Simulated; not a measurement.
HF$_{2}$O (SMILES F[OH+]F), charge +1, singlet, at a GFN2-xTB geometry. Base run: B3LYP/3-21G run with an electronic-structure code.

The input:
Input:
```yaml
crystal:
  periodic: [false, false, false]
  atoms:
    - {symbol: F, position_ang: [-0.02102198, 1.09099780, -0.29497178]}
    - {symbol: O, position_ang: [0.15918872, 0.00284033, 0.49466221]}
    - {symbol: F, position_ang: [-0.05000597, -1.09574117, -0.27308818]}
    - {symbol: H, position_ang: [-0.63425824, 0.01996772, 1.15524200]}
basis:
  gaussian:
    orbitals: 3-21G.json
hamiltonian:
  xc: b3lyp
total_charge: 1
```
The basis file holds 3-21G in the JSON format of the Basis Set Exchange.

Each row names what was changed in the base input (with any setting that the change needs).

| change | E (Eh) |
|---|---|
| base | -273.34026 |
| functional = r2scan | ? |
| functional = wB97M-V | -273.28536 |
| functional = pbe0 | -273.07954 |
| functional = hf | -272.16710 |
| functional = wB97X | -273.28509 |
| functional = PBE-QIDH | -272.91289 |
| functional = pbe | ? |
| functional = b3lyp5 | ? |
| functional = revpbe | -273.26542 |
| functional = blyp | -273.33027 |
| functional = lc_wpbe | ? |
| functional = pbe0; dispersion = d4 | -273.08007 |

**Question.** Complete the blanks.

**Answer.** 
- functional = r2scan, E (Eh): -273.22586
- functional = pbe, E (Eh): -273.09507
- functional = b3lyp5, E (Eh): -273.24153
- functional = lc_wpbe, E (Eh): -273.17944

Totals shift with the method and basis; they matter in differences.
